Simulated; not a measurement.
Reactions of C3H8Zn (`CC[CH2][ZnH]`).

Isolated molecules relaxed with PBE0-D4/def2-TZVP; ΔE leaves out vibrations. CCSD(T)/CBS adds triple-zeta CCSD(T) − MP2 to the extrapolated MP2 energy (def2 sets, frozen cores). This one scheme is used for every species. DFT in def2-TZVPP. Triplets are unrestricted, without spin–orbit coupling. For Br, Sc outer-core shells are correlated without core-valence functions, which leaves a few kJ/mol of doubt a bond. Scalar relativity is left out up to krypton. One conformer a species, not always the lowest. Close contacts that the SMILES don't draw, and that count in the energies: Zn···N 2.48 Å in `NC[CH2][ZnH]`.

```
                                                                    reaction  HF/CBS(def2) (eV)  ωB97M-V (eV)  B2PLYP (eV)
                     `CC[CH2][ZnH]` + `OB(O)Br` → `COB(O)Br` + `C[CH2][ZnH]`               0.47          0.55         0.52
                         `CC[CH2][ZnH]` + acetylene → `C#[C][ZnH]` + propane              -1.06         -0.85        -0.89
`CC[CH2][ZnH]` + `[OH][Sc]([Cl])[Cl]` → `C[O][Sc]([Cl])[Cl]` + `C[CH2][ZnH]`               0.38          0.50         0.42
                          `CC[CH2][ZnH]` → `[CH2]` (triplet) + `C[CH2][ZnH]`               3.00          4.56         4.42
                                 `CC[CH2][ZnH]` + NH₃ → `NC[CH2][ZnH]` + CH₄               0.06          0.04         0.07
                               `CC[CH2][ZnH]` + NH₃ → `[NH2][ZnH]` + propane              -0.67         -0.50        -0.56
                                `CC[CH2][ZnH]` + `CCS` → `CCCSCC` + `[ZnH2]`               0.09          0.11         0.18
                  `CC[CH2][ZnH]` + `C[SiH2]N` → `C[SiH2][NH][ZnH]` + propane              -0.86         -0.71        -0.76
                              `CC[CH2][ZnH]` + HCl → `Cl[CH2][ZnH]` + ethane               0.00          0.13         0.10
                                 `CC[CH2][ZnH]` + H₂ → `[CH3][ZnH]` + ethane              -1.07         -0.82        -0.89
```

(1) Give the CCSD(T)/CBS values in the same order. (An estimate is asked.)

Largest T1 diagnostic: 0.016, for `[ZnH2]`.

## Answers

(1) Computed: 0.58, -0.82, 0.50, 4.55, 0.09, -0.51, 0.15, -0.76, 0.16, -0.79 eV.

Wall times of runs on species here (2 to 18 atoms): PBE0-D4/def2-TZVPP single point (24 runs), 0.05 to 7.5 s each on 2 to 4 threads, plus one NVIDIA H100 GPU for one of the runs; wB97M-V/def2-TZVPP single point (24 runs), 0.15 to 17 s each on 2 to 4 threads, plus one NVIDIA H100 GPU for one of the runs; PBE0-D4/def2-TZVP relaxation (24 runs), 0.15 to 95 s each on 2 to 4 threads, plus one NVIDIA H100 GPU for one of the runs; PBE0-D4/def2-TZVP vibrational analysis (21 runs), 0.15 s to 2.6 min each on 2 to 4 threads. They ran on various AMD EPYC, Arm Neoverse and Intel Xeon processors (where recorded). Some hosts and some GPUs were shared, so the times are rough. The program was a development build.
